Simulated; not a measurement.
Abridged output of a molecular run:

```
Functional definition: HF
1660 factors; integrals over basis functions are off by at most 9.0e-4 eV
mean field evaluation 1: about -10027.2035 eV, gradient 3.7e1 eV
mean field evaluation 2: about -10027.4123 eV, gradient 3.7e1 eV
mean field evaluation 4: about -10030.7436 eV, gradient 4.1e0 eV
mean field evaluation 8: about -10030.7985 eV, gradient 2.4e-1 eV
mean field -10030.79871425 eV, -368.6250536292 hartree, gradient 1.3e-6 eV, S^2 0.000000; 0 other end points of the search recorded, 0 dependent functions left out
7 core orbitals not correlated: weight in the atoms' cores, before any rotation towards them, 1.000 or more for the frozen orbitals, at most 0.000 for the correlated occupied ones
reference -10030.79871425 eV, -368.6250536292 hartree; 18, 18 occupied and 230, 230 virtual orbitals, 1660 factors
second order -25.47256786 eV of doubles, -0.00000000 eV of singles
cycle   1  -25.62778976 eV  change   -1.6e-1 eV  update   1.1e-1
cycle   2  -26.28390430 eV  change   -6.6e-1 eV  update   3.1e-2
cycle   3  -26.38778266 eV  change   -1.0e-1 eV  update   1.5e-2
cycle   4  -26.37704820 eV  change    1.1e-2 eV  update   3.6e-3
cycle   5  -26.37516964 eV  change    1.9e-3 eV  update   1.5e-3
cycle   6  -26.37541585 eV  change   -2.5e-4 eV  update   4.3e-4
cycle   7  -26.37518445 eV  change    2.3e-4 eV  update   1.7e-4
cycle   8  -26.37512649 eV  change    5.8e-5 eV  update   5.9e-5
cycle   9  -26.37515008 eV  change   -2.4e-5 eV  update   2.3e-5
perturbative correction -0.89980218 eV, -0.0330671203 hartree
Total energy: -10058.07366652 eV, -369.6273896372 hartree
```

Its atoms:

Cartesian coordinates in Å:
```
C -0.504 0.210 1.349
C 0.343 -0.435 0.274
O 1.705 -0.045 0.357
Sn -0.281 0.120 -1.728
H -1.548 -0.104 1.271
H -0.151 -0.079 2.348
H -0.465 1.300 1.286
H 0.255 -1.528 0.346
H 2.026 -0.246 1.243
H -0.216 1.820 -1.876
H -1.894 -0.400 -1.978
H 0.730 -0.611 -2.892
```

Question: Which basis set was used?
A. def2-TZVPPD
B. cc-pV(D+d)Z
C. def2-QZVPP
D. def2-TZVPP

Answer: D. It gives 255 functions.

Question: Write the keys of the input that set method, charge and spin (a neutral closed shell needs none for the last two).

Answer: 
```yaml
correlation: {method: ccsd_t}
```

Wall time of a run on this molecule (12 atoms): CCSD(T)/def2-TZVPP single point, 3.2 min. It ran on 4 threads of Arm Neoverse V2. The host was shared, so the time is rough. The program was a development build.
